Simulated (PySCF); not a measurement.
Molecule: SMILES C1C[C@H]2CC[C@@H]1O2, C$_{6}$H$_{10}$O.

Geometry (Å), atoms numbered from 1 in this order:
```xyz
17

C    -1.298    0.026    0.730
C    -1.068    0.903   -0.515
C     0.062    0.122   -1.213
C     1.375    0.364   -0.442
C     1.144   -0.512    0.803
C    -0.254   -1.084    0.497
O    -0.243   -1.226   -0.910
H    -1.129    0.557    1.663
H    -2.303   -0.393    0.741
H    -0.772    1.921   -0.271
H    -1.954    0.937   -1.147
H     0.126    0.264   -2.290
H     2.227    0.014   -1.023
H     1.521    1.416   -0.203
H     1.160    0.054    1.732
H     1.878   -1.313    0.867
H    -0.478   -2.037    0.973
```

Frames of a GFN2-xTB Langevin trajectory at 600 K; GIAO PBE0/pcSseg-1 shieldings in PySCF 2.14, gas phase, non-relativistic; equivalent atoms averaged within each frame.

Referencing at the same level of theory: TMS for $^{13}$C (186.93 ppm) and $^{1}$H (31.72 ppm); $^{17}$O (336.08 ppm) vs H2O. The references are static minima.

Question: How do the shifts (ppm) fluctuate along the trajectory?

Answer: 
```tsv
time (fs)	C3/C6	C1/C2/C4/C5	O7	H12/H17	H8/H10/H14/H15	H9/H11/H13/H16
optimised geometry	78.5	33.5	110.8	4.46	1.22	1.71
250	89.5	38.9	166.6	5.08	2.45	2.39
425	86.6	40.1	146.6	4.84	2.12	2.24
625	76.9	40.9	108.0	4.86	1.45	2.85
800	83.7	29.4	116.4	4.86	1.05	1.10
1000	82.1	39.9	100.2	3.73	1.88	2.96
mean of frames	83.8	37.8	127.6	4.67	1.79	2.31
standard deviation	4.8	4.8	28.0	0.54	0.55	0.74
```

5 frames give an uncertainty of the mean of about the standard deviation over 2.2 at best, since frames this close in time may not be independent; classical motion lacks zero-point vibration, and the reference would need the same averaging.

Timing: 6 timed runs behind this (PBE0/pcSseg-1 NMR shielding; inputs of 17 atoms) took 14 to 20 s of wall time each (median 15 s), on one thread of Intel Xeon Platinum 8581C (where recorded). Some hosts were shared with other jobs, which can slow a run.
